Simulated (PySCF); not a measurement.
Compound: C7H8FPS.
Geometry (PBE0-D3(BJ)/def2-SVP, Å), atoms numbered from 1 in this order:
```
atom  x, y, z in Å
C1     2.8369   -0.2162   -0.2243
C2     1.6960    0.4918   -0.2188
C3     0.3683   -0.0482   -0.0152
C4    -0.8199    0.6245   -0.0376
C5    -0.9991    2.0831   -0.2935
C6    -2.0179   -0.1982    0.2091
C7    -1.7551   -1.4919    0.4400
F8    -2.6318   -2.4434    0.6789
P9     0.0483   -1.8112    0.3410
S10    0.6754   -3.2240   -0.8278
H11    2.8443   -1.3028   -0.0976
H12    3.7976    0.2769   -0.3866
H13    1.7519    1.5734   -0.3817
H14   -1.6397    2.2364   -1.1777
H15   -1.5100    2.5644    0.5564
H16   -0.0504    2.6048   -0.4653
H17   -3.0260    0.2227    0.1962
H18    0.3972   -1.9254    1.7208
```

Level of theory: PBE0-D3(BJ)/def2-SVP geometry optimisation, gas phase (PySCF).

Take the most abundant isotopes and a rigid rotor. The values belong to one conformer with, in the numbering `[CH2:1]=[CH:2][C:3]1=[C:4]([CH3:5])[CH:6]=[C:7]([F:8])[P@H:9]1=[S:10]`, C1–C2–C3–C4 -178°.

Question: What are A, B and C (cm⁻¹)?

Answer: Ia = 459.11, Ib = 499.73, Ic = 899.96 u·Å²; 505379 MHz·u·Å²/I gives 1101, 1011 and 561.6 MHz, that is A = 0.03672, B = 0.03373, C = 0.01873 cm⁻¹.

Question: What kind of rotor is it?

Answer: An asymmetric top. Ray's parameter κ = (2B − A − C)/(A − C) = 0.668; −1 is the prolate and +1 the oblate limit.

Question: What does the inertial defect say?

Answer: Not planar: Δ = Ic − Ia − Ib = -58.88 u·Å². For a rigid frame Δ = −2 Σ m c², so Σ m c² = 29.44 u·Å² lies off the ab plane: 6.47 from hydrogen and 22.97 from heavier atoms. The atom farthest from that plane is 1.85 Å away.

Question: Give the other two planar moments, Paa and Pbb, and the rms extents of the mass along the axes.

Answer: Paa = Σ m a² = (Ib + Ic − Ia)/2 = 470.29 and Pbb = Σ m b² = (Ia + Ic − Ib)/2 = 429.67 u·Å². With the mass M = 174.01 u, the rms extents √(P/M) along a, b and c are 1.64, 1.57, 0.41 Å.

Question: Where do the levels up to J = 5 lie, in cm⁻¹?

Answer: Above 0(0,0):
J = 1: 1(0,1) 0.0525, 1(1,1) 0.0554, 1(1,0) 0.0705
J = 2: 2(0,2) 0.1450, 2(1,2) 0.1454, 2(1,1) 0.1904, 2(2,1) 0.1993, 2(2,0) 0.2118
J = 3: 3(0,3) 0.2740, 3(1,3) 0.2740, 3(1,2) 0.3548, 3(2,2) 0.3567, 3(2,1) 0.3975, 3(3,1) 0.4154, 3(3,0) 0.4247
J = 4: 4(0,4) 0.4403, 4(1,4) 0.4403, 4(1,3) 0.5549, 4(2,3) 0.5551, 4(2,2) 0.6332, 4(3,2) 0.6389, 4(3,1) 0.6743, 4(4,1) 0.7039, 4(4,0) 0.7101
J = 5: 5(0,5) 0.6440, 5(1,5) 0.6440, 5(1,4) 0.7916, 5(2,4) 0.7917, 5(2,3) 0.9054, 5(3,3) 0.9063, 5(3,2) 0.9799, 5(4,2) 0.9920, 5(4,1) 1.0212, 5(5,1) 1.0651, 5(5,0) 1.0689
The levels of one J sum to (2J + 1)J(J + 1)(A + B + C)/3.

Question: Predict some low-J microwave lines.

Answer: The dipole components are |μa| = 3.93 D, |μb| = 2.72 D, |μc| = 1.28 D. Intensities carry the squares of the components, which stand as 1.00 : 0.48 : 0.11 (a : b : c). Some of the stronger lines:

| type | branch | J(Ka,Kc) | MHz | lower level (cm⁻¹) |
| --- | --- | --- | --- | --- |
| a | Q | 2(2,0) ← 2(2,1) | 372 | 0.199 |
| a | Q | 1(1,0) ← 1(1,1) | 450 | 0.055 |
| b | Q | 1(1,0) ← 1(0,1) | 539 | 0.052 |
| b | Q | 2(2,0) ← 2(1,1) | 641 | 0.190 |
| a | Q | 2(1,1) ← 2(1,2) | 1349 | 0.145 |
| b | Q | 2(1,1) ← 2(0,2) | 1361 | 0.145 |
| a | R | 1(0,1) ← 0(0,0) | 1573 | 0.000 |
| b | Q | 2(2,1) ← 2(1,2) | 1618 | 0.145 |
| b | R | 1(1,1) ← 0(0,0) | 1662 | 0.000 |
| c | R | 1(1,0) ← 0(0,0) | 2112 | 0.000 |
| b | R | 2(0,2) ← 1(1,1) | 2684 | 0.055 |
| a | R | 2(1,2) ← 1(1,1) | 2696 | 0.055 |
| a | R | 2(0,2) ← 1(0,1) | 2773 | 0.052 |
| b | R | 2(1,2) ← 1(0,1) | 2785 | 0.052 |
| a | R | 2(1,1) ← 1(1,0) | 3595 | 0.070 |
| b | R | 2(2,1) ← 1(1,0) | 3864 | 0.070 |
| c | R | 2(1,1) ← 1(0,1) | 4135 | 0.052 |
| c | R | 2(2,0) ← 1(1,0) | 4236 | 0.070 |
| c | R | 2(2,1) ← 1(1,1) | 4314 | 0.055 |
| b | R | 2(2,0) ← 1(1,1) | 4686 | 0.055 |

Whether it is a minimum is left open (no frequencies). Zero-point vibration and centrifugal distortion are left out. A rigid rotor knows nothing of internal rotation, which can split or shift real lines.

Hardware: an Intel Xeon Platinum 8488C with one thread, shared host. Cost: 2.5 min of wall time, 0.90 GiB resident at most. That covers the optimisation of the geometry.
